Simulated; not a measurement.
Coulomb parameter of the 5f shell of the neptunium ion Np+ in the model configuration [Rn] 5f2.5 6d1 7s1 7p1.5, as a second difference U = [E(n + 0.5) + E(n - 0.5) - 2 E(n)] / (0.5)^2 with all orbitals relaxed. "Bare": the charge of the atom changes with n. "Screened": the 7p shell takes up the change at fixed total charge, which measures U(5f,5f) + U(7p,7p) - 2 U(5f,7p). All-electron calculation, scalar-relativistic Kohn-Sham, r2SCAN, spin-unpolarised, spherical densities, finite nucleus; meta-GGA in the generalised Kohn-Sham scheme; Fermi nuclear charge, rms radius 5.7436 fm. Program: a radial shooting solver on a logarithmic mesh with Libxc functionals.

case                      configuration  E - E(n) (eV)
start          [Rn] 5f2.5 6d1 7s1 7p1.5          0.000
bare +0.5        [Rn] 5f3 6d1 7s1 7p1.5         -8.401
bare -0.5        [Rn] 5f2 6d1 7s1 7p1.5         11.507
screened +0.5      [Rn] 5f3 6d1 7s1 7p1         -5.588
screened -0.5      [Rn] 5f2 6d1 7s1 7p2          6.944

U(bare) = 12.422 eV, U(screened by 7p) = 5.422 eV, against the Slater integral F0(5f,5f) = 19.357 eV with frozen orbitals.

Cost: 5 timed runs behind this needed 0.17 to 0.18 s of wall time each (median 0.18 s), on one thread (processor not recorded).
